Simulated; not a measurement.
Reactions of `COB(F)S`.

Computed with an electronic-structure code on PBE0-D4/def2-TZVP structures; ΔE is electronic, products minus reactants. CCSD(T)/CBS adds triple-zeta CCSD(T) − MP2 to the extrapolated MP2 energy (def2 sets, frozen cores). Small cases extrapolate CCSD(T) itself. DFT in def2-TZVPP. No spin–orbit coupling; open shells (•) take unrestricted orbitals. Spin–orbit coupling would lower the free atoms: a little for B, C, F, O, S. Bonds to Br are less sure, by a few kJ/mol each and by 10 to 20 or more in all where they break to atoms, as the def2 sets lack core-valence functions. Scalar relativity is left out up to krypton. Each species was taken in one conformer, which may not be the lowest.

```tsv
reaction	MP2/CBS(def2) (eV)	r2SCAN-D4 (eV)	HF/CBS(def2) (eV)	CCSD(T)/CBS(def2) (eV)
`COB(F)S` + H₂ → `FBS` + CH₃OH	1.20	1.22	1.06	1.17
`COB(F)S` + H₂O → `COB(O)F` + H₂S	-0.61	-0.67	-0.89	-0.65
`COB(F)S` → B• + C• + F• + 4 H• + O• + S•	38.40	37.73	27.70	37.40
`COB(F)S` + H₂O → `COB(O)S` + H–F	0.09	0.16	0.25	0.12
`COB(F)S` → `FBS` + `C=O`	2.52	2.53	2.26	2.47
`COB(F)S` + HBr → `COB(F)Br` + H₂S	-0.18	-0.11	-0.14	-0.15
`COB(F)S` → `F[B]S`• + `C[O]`•	6.49	5.66	4.64	6.12
`COB(F)S` + H–F → `COB(F)F` + H₂S	-0.73	-0.85	-1.12	-0.80
`COB(F)S` + NH₃ → `COB(N)S` + H–F	0.36	0.50	0.64	0.42
`COB(F)S` + NH₃ → `COB(N)F` + H₂S	-0.39	-0.40	-0.58	-0.42
```

Largest T1 diagnostic: 0.019, for `C[O]`•.

Extrapolated directly: `COB(F)S` + H₂ → `FBS` + CH₃OH; `COB(F)S` → B• + C• + F• + 4 H• + O• + S•; `COB(F)S` + H₂O → `COB(O)S` + H–F; `COB(F)S` → `FBS` + `C=O`; `COB(F)S` + NH₃ → `COB(N)F` + H₂S.

Wall-clock times of runs on species here (2 to 11 atoms): PBE0-D4/def2-TZVPP single point (18 runs), 0.05 to 6 s each; PBE0-D4/def2-TZVP vibrational analysis (15 runs), 0.15 s to 2.7 min each. They ran on 2 to 4 threads of AMD EPYC 7R13 or Arm Neoverse V1 (where recorded). Some hosts were shared with other jobs. The program was a development build.
